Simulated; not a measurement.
Energy profile

The step: CH₆OSi ([CH3][SiH2][OH]) + AsH₃ → CH₇AsSi ([CH3][SiH2][AsH2]) + H₂O; bonds formed: Si1–As7, O2–H6; bonds broken: Si1–O2, H6–As7 (atoms numbered as in the saddle structure below).

Si1  (-0.517, -0.588, 0.651)
O2  (1.300, -0.840, 0.692)
H3  (-1.260, -1.746, 0.113)
H4  (-0.531, -0.811, 2.142)
C5  (-1.236, 1.124, 0.477)
H6  (1.488, -0.549, -0.294)
As7  (0.328, -0.269, -2.061)
H8  (1.833, -0.466, 1.413)
H9  (-1.653, 1.298, -0.515)
H10  (-2.013, 1.268, 1.233)
H11  (-0.461, 1.875, 0.652)
H12  (1.454, -1.233, -2.426)
H13  (1.268, 0.936, -2.077)
(Å)

Electronic energies by CCSD(T) at an estimated basis limit (MP2 extrapolated from triple and quadruple zeta, plus CCSD(T) − MP2 in triple zeta), on PBE0-D4/def2-TZVP structures; CH$_{9}$AsOSi, closed shell; no counterpoise correction. Program: an electronic-structure code. Basis: def2-TZVPP and def2-QZVPP. Cores are frozen in the correlated methods. Filled d shells of the heavier atoms are correlated. The def2 sets are not built for correlating such inner shells, so the correlated values are less sure here. Extrapolation: Hartree–Fock as exp(−7.88 √X), correlation as X^−2.97.

(1) Give the profile in kJ/mol, counted from the separated reactants. (To be estimated.)

The T1 diagnostic stays at or below 0.013.

Results:

(1) The calculation gives:
| point | kJ/mol |
| --- | --- |
| separated: CH$_{6}$OSi (linked as [CH3][SiH2][OH]; Si1, O2, H3, H4, C5, H8, H9, H10, H11; singlet) + AsH$_{3}$ (H6, As7, H12, H13; singlet) | 0.0 |
| start structure | -9.9 |
| saddle | 191.8 |
| end structure | 46.9 |
| separated: CH$_{7}$AsSi (linked as [CH3][SiH2][AsH2]; Si1, H3, H4, C5, As7, H9, H10, H11, H12, H13; singlet) + H$_{2}$O (O2, H6, H8; singlet) | 56.8 |

For scale, one of the runs: CCSD(T)/def2-TZVPP, 278 basis functions, launched by `dft run in.yaml --threads 8 --pin off --events-out ev --progress --plain --max-ram 19148MiB`. Hardware: 8 CPU threads of an Arm Neoverse V2, shared host. Wall time 3.1 min; peak host memory 7.8 GiB.
